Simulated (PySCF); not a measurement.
**Ionising SnAt**

PBE; PySCF, scalar-relativistic core potentials, basis sets Sn cc-pVDZ-PP with ECP28, At cc-pVDZ-PP with ECP60. Neutral (UKS): doublet (π ↑), Re = 2.845 Å, ωe = 164 cm⁻¹, De = 2.99 eV, HOMO -3.94 eV, LUMO -3.87 eV.

SnAt⁺ (UKS): singlet (closed shell), Re = 2.723 Å, ωe = 199 cm⁻¹. The energies at the minima are -476.83331 hartree for SnAt and -476.59045 for SnAt⁺.

Work out the adiabatic ionisation energy, without and with harmonic zero-point energies (1 hartree = 27.2114 eV, 1 eV = 8065.5 cm⁻¹), and the change of the bond length.

At PBE: 0.24286 hartree = 6.609 eV between the minima; the zero-point term (199.0 − 164.0)/2 cm⁻¹ = +0.002 eV makes it 6.611 eV. Re changes by -12.2 pm against the neutral. The electron leaves a π orbital, and the shorter bond of the ion fits an antibonding orbital, or a change in how ionic the bond is.

These are scalar-relativistic numbers at best; spin–orbit coupling would shift them, the dissociation energy most. States were picked by a PBE0 search and need not be the measured ground states.
